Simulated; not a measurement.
Reactions of BBrClF (`FB(Cl)Br`).

Gas-phase electronic energies from the program, PBE0-D4/def2-TZVP geometries. CCSD(T)/CBS is the MP2 limit (def2-TZVPP, def2-QZVPP) plus CCSD(T) − MP2 in def2-TZVPP, frozen cores. This one scheme is used for every species, atoms too. Open shells (•) are unrestricted, without spin–orbit coupling. Spin–orbit coupling would lower the free atoms: clearly for Br. For Br, Ge, Se outer-core shells are correlated without core-valence functions, so the limit isn't a true one: a few kJ/mol of doubt a bond, and 10 to 20 or more in all where bonds break to atoms. Scalar relativity is left out up to krypton. One conformer a species, not always the lowest.

Question: Order these by ΔE at CCSD(T)/CBS, lowest first. (Estimate.)
A. `FB(Cl)Br` + `C=C[SiH2]O` → `O[SiH2]B(F)Br` + `C=CCl`
B. `FB(Cl)Br` + H₂S → `SB(Cl)Br` + H–F
C. `FB(Cl)Br` + `C[SeH]` → `C[Se]B(F)Cl` + HBr
D. `FB(Cl)Br` + CH₃OH → `COB(F)Br` + HCl
E. `FB(Cl)Br` + `C[Se][GeH2][OH]` → `C[Se]B(F)Cl` + `[OH][GeH2][Br]`
F. `FB(Cl)Br` → `F[B]Cl`• + Br•

Answer: D (-64.4 kJ/mol), E (-21.6 kJ/mol), C (-1.6 kJ/mol), B (+54.7 kJ/mol), A (+156.1 kJ/mol), F (+454.1 kJ/mol).

Largest T1 diagnostic: 0.015, for `F[B]Cl`•.

Wall-clock times of runs on species here (2 to 10 atoms): PBE0-D4/def2-TZVPP single point (16 runs), 0.15 to 5.5 s each; PBE0-D4/def2-TZVP vibrational analysis (15 runs), 1.2 s to 4 min each. They ran on 2 to 4 threads of various AMD EPYC, Arm Neoverse and Intel Xeon processors (where recorded). Some hosts were shared with other jobs. The program was a development build.
